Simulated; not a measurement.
`C[C](F)(F)[GeH3]` → `[CH3][Ge]([CH3])([F])[F]`  (isomerisation)

Computed with an electronic-structure code on PBE0-D4/def2-TZVP structures; ΔE is electronic, products minus reactants. CBS: MP2 limit from def2 TZ/QZ plus the TZ coupled-cluster correction, frozen cores. DFT in def2-TZVPP. B3LYP here is the variant with VWN-RPA as its local correlation; programs differ in this. For Ge outer-core shells are correlated without core-valence functions, which leaves a few kJ/mol of doubt a bond. Scalar relativity is left out up to krypton.

`C[C](F)(F)[GeH3]`:

Z-matrix (Å, degrees):
```
C
C 1 1.501
H 1 1.091 2 110.2
H 1 1.091 2 110.2 3 -120.4
H 1 1.093 2 109.2 3 119.8
F 2 1.372 1 108.9 3 -62.3
F 2 1.372 1 108.9 3 -177.3
Ge 2 2.003 1 116.2 3 60.2
H 8 1.535 2 108.5 1 59.5
H 8 1.535 2 108.5 1 -59.8
H 8 1.532 2 108.3 1 179.9
```

`[CH3][Ge]([CH3])([F])[F]`:

Cartesian coordinates in Å:
```
C -1.063 0.109 -1.343
Ge 0.468 0.301 -0.190
C 0.496 -0.474 1.573
F 1.853 -0.299 -1.050
F 0.792 1.999 -0.024
H -0.865 0.622 -2.284
H -1.944 0.550 -0.875
H -1.254 -0.946 -1.544
H -0.311 -0.060 2.179
H 1.451 -0.246 2.046
H 0.377 -1.557 1.511
```

```
   level  ΔE (kJ/mol)
  PBE-D4       -310.2
B3LYP-D4       -324.4
```

Q: What does CCSD(T)/CBS give? (Estimate.)

A: The calculation gave: -338.9 kJ/mol. The listed levels differ from it by 28.7, 14.5 kJ/mol.

Largest T1 diagnostic among the species: 0.012.

From PBE to PBE0 (25 % exact exchange), in def2-TZVPP and without D4, ΔE moves by −9.0 kJ/mol.

CCSD(T)/CBS has its own doubt, a few kJ/mol and more with outer-core shells, so smaller differences from it don't rank the levels.

Wall times of runs on species here (11 atoms): PBE-D4/def2-TZVPP single point (2 runs), 1.8 to 2.8 s each; B3LYP-D4/def2-TZVPP single point (2 runs), 3.5 to 5.5 s each; PBE0-D4/def2-TZVP relaxation (2 runs), 21 to 30 s each; CCSD(T)/def2-TZVPP single point (2 runs), 2.7 to 5.4 min each. They ran on 4 threads of Arm Neoverse V2 or Intel Xeon Platinum 8488C. The hosts were shared, so the times are rough. The program was a development build.
